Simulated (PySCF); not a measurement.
Molecule: SMILES N#C[C@@H]1C[C@@H]1[GeH2][Cl], C4H6ClGeN.

Cartesian coordinates in Å; atom numbers follow the order of the lines, from 1:
```xyz
13

N    -0.1959    2.5023   -1.1715
C    -0.6670    1.5039   -0.8659
C    -1.2121    0.2512   -0.4818
C    -1.0949   -0.1527    0.9598
C    -0.2309   -0.8250   -0.0580
Ge    1.7136   -0.4564   -0.1358
Cl    2.2667    0.6555    1.5488
H    -2.0988   -0.0370   -1.0361
H    -0.6282    0.5530    1.6342
H    -1.9182   -0.7004    1.3955
H    -0.5156   -1.8340   -0.3326
H     2.4634   -1.7707   -0.1058
H     2.1135    0.3107   -1.3686
```

Frames of a GFN2-xTB Langevin trajectory at 600 K; GIAO PBE0/pcSseg-1 shieldings in PySCF 2.14.0 with density-fitted response routines, gas phase, non-relativistic; equivalent atoms averaged within each frame.

δ = σ(ref) − σ, references computed at the same level: 15N (σref 267.73) vs NH3; TMS for 13C (σref 186.93), 1H (σref 31.72); 73Ge (σref 1330.96) vs GeMe4; 35Cl (σref 949.78) against HCl. The references are static minima.

Problem. How do the shifts (ppm) fluctuate along the trajectory?

Solution. 
```
         time (fs)     N1     C2    C5    C4    C3  Ge6  Cl7   H13   H12    H8
optimised geometry  297.6  125.4  11.9  13.2   2.5  -31  -94  5.53  5.39  1.53
               250  292.6  120.3  17.7   8.2   7.8   14  -38  6.32  5.75  3.19
               425  292.3  123.8  25.5  14.1   9.4  -26  -21  7.83  6.43  2.56
               625  290.2  122.0  11.3  18.1  -4.0   -7  -43  6.07  5.89  0.26
               800  326.0  129.5  11.9   3.6   7.2   -9  -32  5.29  4.71  1.93
              1000  309.3  131.3  26.7  15.6   9.9  -34  -63  5.65  5.36  0.11
    mean of frames  302.1  125.4  18.6  11.9   6.1  -12  -40  6.23  5.63  1.61
standard deviation   15.4    4.8   7.3   5.9   5.7   19   16  0.97  0.64  1.38
```

5 frames give an uncertainty of the mean of about the standard deviation over 2.2 at best, since frames this close in time may not be independent; classical motion lacks zero-point vibration, and the reference would need the same averaging.

Run times: 6 timed runs behind this (PBE0/pcSseg-1 NMR shielding; inputs of 13 atoms) took 22 s to 1.8 min of wall time each (median 22 s), on one thread of Arm Neoverse V1 (where recorded). Some hosts were shared with other jobs.
